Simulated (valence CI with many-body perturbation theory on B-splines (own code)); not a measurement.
# E1 transitions of Mt LXXVI

Method: relativistic CI+MBPT: six valence electrons over a frozen Dirac-Fock core [Ar] 3d10, radial functions for each j: 9 s, 9 p, 8 d, 6 f, 3 g, 1 h, with the one-electron correlation potential Σ1, the two-electron term Σ2, the three-electron term Σ3, Breit, model QED; selected CI, second order for the rest, scaled by the run's own slope (own B-spline code, finite nucleus).

The last digits are not significant, and no measured levels were compared; by estimate large intervals hold to a few tenths of a per cent, small ones and those within an open d or f shell to about a per cent. Among the levels kept, up to 890 cm⁻¹ of a level comes from second order outside the variational space, and about a tenth of that is noise between levels of different J, which matters for small intervals.

Lines 51 to 100 of 171 in falling wavelength, among levels below 1119.5 eV, chosen from the strongest by gf and those to the six lowest levels. Wavelengths and rates use the calculated energies. Electric multipoles are in the length gauge with retardation, E1 and E2 with the static RPA response of the core. Weak lines are less certain than strong ones. Lines between different terms over intervals too small for the method are left out, as are lines whose strength nearly cancels. The highest levels of a list are the least certain.

Levels are named by their leading jj configuration (3d3/2^4 stands for four electrons in 3d with j = 3/2), which in mixed levels can hold well under half, so a name can repeat and another be missing. Letters in brackets count levels of one name in rising energy.

```
λ vac (nm)                               Upper                           Lower   A (s⁻¹)  log gf  Branch %
     4.126      (4s^2 4p1/2^2 4d3/2 4f5/2) J=1  (4s^2 4p1/2^2 4p3/2 4f5/2) J=1  2.77e+10   -1.67       1.4
     4.125      (4s^2 4p1/2^2 4d3/2 4d5/2) J=4  (4s^2 4p1/2^2 4p3/2 4d5/2) J=4  7.99e+10   -0.74      16.5
     4.123  (4s^2 4p1/2 4p3/2^2 4d3/2) J=2 [b]        (4s^2 4p1/2 4p3/2^3) J=1  5.85e+09   -2.13       0.4
     4.111      (4s^2 4p1/2^2 4d3/2 4d5/2) J=1  (4s^2 4p1/2^2 4p3/2 4d5/2) J=2  5.72e+10   -1.36       2.9
     4.108          (4s^2 4p1/2^2 4d3/2^2) J=0  (4s^2 4p1/2^2 4p3/2 4d3/2) J=1  1.75e+11   -1.35     100.0
     4.083      (4s^2 4p1/2^2 4p3/2 4f5/2) J=2  (4s^2 4p1/2^2 4p3/2 4d5/2) J=3  1.76e+10   -1.66       1.0
     4.078      (4s^2 4p1/2^2 4d3/2 4f5/2) J=4  (4s^2 4p1/2^2 4d3/2 4d5/2) J=4  6.63e+10   -0.83      65.0
     4.076      (4s^2 4p1/2^2 4d3/2 4f5/2) J=1  (4s^2 4p1/2^2 4p3/2 4f5/2) J=2  6.81e+10   -1.29       3.5
     4.055      (4s^2 4p1/2^2 4d3/2 4f5/2) J=2  (4s^2 4p1/2^2 4d3/2 4d5/2) J=2  1.38e+10   -1.77       1.1
     4.043  (4s^2 4p1/2 4p3/2^2 4d3/2) J=3 [a]  (4s^2 4p1/2^2 4p3/2 4f5/2) J=4  7.79e+08   -2.87       0.1
     4.040      (4s^2 4p1/2^2 4d3/2 4f5/2) J=4  (4s^2 4p1/2^2 4d3/2 4d5/2) J=3  7.62e+09   -1.78       7.5
     4.036  (4s^2 4p1/2 4p3/2^2 4d3/2) J=3 [b]        (4s^2 4p1/2 4p3/2^3) J=2  8.66e+09   -1.83       0.0
     3.960      (4s^2 4p1/2^2 4d3/2 4f5/2) J=2  (4s^2 4p1/2^2 4d3/2 4d5/2) J=3  2.16e+10   -1.60       1.8
     3.901      (4s^2 4p1/2^2 4d3/2 4f5/2) J=3  (4s^2 4p1/2^2 4d3/2 4d5/2) J=2  1.39e+09   -2.65       0.1
     3.895  (4s^2 4p1/2 4p3/2^2 4d3/2) J=2 [c]        (4s^2 4p1/2 4p3/2^3) J=1  8.56e+09   -2.01       0.0
     3.869      (4s^2 4p1/2^2 4p3/2 4f5/2) J=2  (4s^2 4p1/2^2 4p3/2 4d5/2) J=2  1.19e+10   -1.88       0.7
     3.847      (4s^2 4p1/2^2 4d3/2 4f5/2) J=3  (4s^2 4p1/2^2 4d3/2 4d5/2) J=4  9.83e+08   -2.82       0.0
     3.846  (4s^2 4p1/2 4p3/2^2 4d3/2) J=3 [a]  (4s^2 4p1/2^2 4p3/2 4f5/2) J=3  1.55e+09   -2.62       0.2
     3.842      (4s^2 4p1/2^2 4d3/2 4f7/2) J=4  (4s^2 4p1/2^2 4p3/2 4f5/2) J=4  2.37e+09   -2.33       0.3
     3.837      (4s^2 4p1/2^2 4d3/2 4f5/2) J=1  (4s^2 4p1/2^2 4d3/2 4d5/2) J=1  2.42e+10   -1.80       1.3
     3.825      (4s^2 4p1/2^2 4p3/2 4f5/2) J=1  (4s^2 4p1/2^2 4p3/2 4d5/2) J=2  9.11e+09   -2.22       0.6
     3.812      (4s^2 4p1/2^2 4d3/2 4f5/2) J=3  (4s^2 4p1/2^2 4d3/2 4d5/2) J=3  4.53e+09   -2.16       0.2
     3.778      (4s^2 4p1/2^2 4d3/2 4f7/2) J=3  (4s^2 4p1/2^2 4p3/2 4f5/2) J=4  7.71e+09   -1.94       1.0
     3.743      (4s^2 4p1/2^2 4d3/2 4f7/2) J=5  (4s^2 4p1/2^2 4p3/2 4f5/2) J=4  1.95e+10   -1.35       3.1
     3.663      (4s^2 4p1/2^2 4d3/2 4f7/2) J=4  (4s^2 4p1/2^2 4p3/2 4f5/2) J=3  1.81e+10   -1.49       2.5
     3.648      (4s^2 4p1/2^2 4d3/2 4f7/2) J=3  (4s^2 4p1/2^2 4p3/2 4f5/2) J=2  9.33e+09   -1.88       1.2
     3.638      (4s^2 4p1/2^2 4p3/2 4f5/2) J=4  (4s^2 4p1/2^2 4p3/2 4d5/2) J=4  2.41e+09   -2.37       0.1
     3.605      (4s^2 4p1/2^2 4d3/2 4f7/2) J=3  (4s^2 4p1/2^2 4p3/2 4f5/2) J=3  6.36e+09   -2.06       0.8
     3.579      (4s^2 4p1/2^2 4d3/2 4f7/2) J=2  (4s^2 4p1/2^2 4p3/2 4f5/2) J=2  7.14e+09   -2.16       0.9
     3.529      (4s^2 4p1/2^2 4p3/2 4f7/2) J=3  (4s^2 4p1/2^2 4p3/2 4d5/2) J=3  1.11e+11   -0.84      15.0
     3.522      (4s^2 4p1/2 4p3/2^2 4d3/2) J=4  (4s^2 4p1/2^2 4d3/2 4d5/2) J=4  1.21e+09   -2.69      36.8
     3.510      (4s^2 4p1/2^2 4p3/2 4f7/2) J=4  (4s^2 4p1/2^2 4p3/2 4d5/2) J=3  3.37e+11   -0.25      46.3
     3.466      (4s^2 4p1/2^2 4p3/2 4f7/2) J=2  (4s^2 4p1/2^2 4p3/2 4d5/2) J=1  4.36e+11   -0.41      60.1
     3.432            (4s^2 4p1/2 4p3/2^3) J=2  (4s^2 4p1/2^2 4p3/2 4d5/2) J=2  1.91e+09   -2.77       1.8
     3.416      (4s^2 4p1/2^2 4d3/2 4f7/2) J=4  (4s^2 4p1/2^2 4d3/2 4d5/2) J=4  6.52e+10   -0.99       9.2
     3.406      (4s^2 4p1/2^2 4d3/2 4f7/2) J=3  (4s^2 4p1/2^2 4d3/2 4d5/2) J=2  4.63e+11   -0.25      57.5
     3.394      (4s^2 4p1/2^2 4d3/2 4f7/2) J=2  (4s^2 4p1/2^2 4d3/2 4d5/2) J=1  5.54e+11   -0.32      68.0
     3.389      (4s^2 4p1/2^2 4d3/2 4f7/2) J=4  (4s^2 4p1/2^2 4d3/2 4d5/2) J=3  5.38e+11   -0.08      75.6
     3.368      (4s^2 4p1/2^2 4p3/2 4f7/2) J=3  (4s^2 4p1/2^2 4p3/2 4d5/2) J=2  6.12e+11   -0.14      82.6
     3.365      (4s^2 4p1/2^2 4d3/2 4f7/2) J=3  (4s^2 4p1/2^2 4d3/2 4d5/2) J=4  5.24e+09   -2.21       0.7
     3.345      (4s^2 4p1/2^2 4d3/2 4f7/2) J=2  (4s^2 4p1/2^2 4d3/2 4d5/2) J=2  1.66e+11   -0.86      20.4
     3.339      (4s^2 4p1/2^2 4d3/2 4f7/2) J=3  (4s^2 4p1/2^2 4d3/2 4d5/2) J=3  1.63e+11   -0.72      20.2
     3.337      (4s^2 4p1/2^2 4d3/2 4f7/2) J=5  (4s^2 4p1/2^2 4d3/2 4d5/2) J=4  5.17e+11   -0.02      81.3
     3.294      (4s^2 4p1/2^2 4p3/2 4f7/2) J=5  (4s^2 4p1/2^2 4p3/2 4d5/2) J=4  8.16e+11    0.16     100.0
     3.290      (4s^2 4p1/2^2 4p3/2 4f7/2) J=3  (4s^2 4p1/2^2 4p3/2 4d5/2) J=4  4.00e+09   -2.34       0.5
     3.280      (4s^2 4p1/2^2 4d3/2 4f7/2) J=2  (4s^2 4p1/2^2 4d3/2 4d5/2) J=3  1.03e+10   -2.08       1.3
     3.274      (4s^2 4p1/2^2 4p3/2 4f7/2) J=4  (4s^2 4p1/2^2 4p3/2 4d5/2) J=4  1.78e+11   -0.59      24.5
     3.267  (4s^2 4p1/2 4p3/2^2 4d3/2) J=3 [b]  (4s^2 4p1/2^2 4d3/2 4d5/2) J=3  1.24e+09   -2.86       0.0
     3.249      (4s^2 4p1/2^2 4p3/2 4f7/2) J=2  (4s^2 4p1/2^2 4p3/2 4d5/2) J=2  2.73e+11   -0.67      37.7
     2.828          (4s^2 4p1/2^2 4d5/2^2) J=2  (4s^2 4p1/2^2 4p3/2 4d5/2) J=1  1.18e+12   -0.15      30.6
```

Cost: the calculation behind this took 12 min on one thread of Intel Xeon at 2.3 GHz. The host was shared with other jobs, which can slow a run.
